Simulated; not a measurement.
Stepwise reaction of `[NH2][Zn][NH2]` with hydrogen sulfide, as a gas-phase model of exchange steps in deposition or etching. ΔE in kJ/mol; ΔG adds harmonic PBE0-D4 terms to CCSD(T)/CBS, at 1 bar.

Computed with an electronic-structure code on PBE0-D4/def2-TZVP structures; ΔE is electronic, products minus reactants. CCSD(T)/CBS adds triple-zeta CCSD(T) − MP2 to the extrapolated MP2 energy (def2 sets, frozen cores). This one scheme is used for every species. Functionals use def2-TZVPP. B3LYP here is the variant with VWN-RPA as its local correlation; programs differ in this. Scalar relativity is left out up to krypton. Each species was taken in one conformer, which may not be the lowest.

```csv
step,reaction,PBE-D4,B3LYP-D4,ωB97M-V,CCSD(T)/CBS,ΔG(400 K)
1,`[NH2][Zn][NH2]` + H₂S → `[NH2][Zn][SH]` + NH₃,-82.4,-82.0,-83.3,-83.5,-75.6
2,`[NH2][Zn][SH]` + H₂S → `[SH][Zn][SH]` + NH₃,-81.7,-81.6,-82.3,-83.1,-70.4
```

(1) By hand: ΔE of the 2 steps together at CCSD(T)/CBS.

Results:

(1) (-83.5) + (-83.1) = -166.6 kJ/mol, or -83.3 kJ/mol a step.

In ΔE the steps differ by no more than 0.4 kJ/mol. All are downhill at CCSD(T)/CBS. ΔG lies between -75.6 and -70.4 kJ/mol a step. PBE-D4 differs from CCSD(T)/CBS by 1.1 to 1.4 kJ/mol a step. Isolated molecules leave out the surface, adducts and barriers. Largest T1 diagnostic: 0.015.

Wall-clock times of runs on species here (3 to 7 atoms): CCSD(T)/def2-TZVPP single point (2 runs), 0.3 to 1.6 s each on 2 threads; PBE0-D4/def2-TZVP vibrational analysis (5 runs), 2.9 s to 2.1 min each on 2 to 4 threads. They ran on AMD EPYC 7R13 or Arm Neoverse V2 (where recorded). Some hosts were shared with other jobs. The program was a development build.
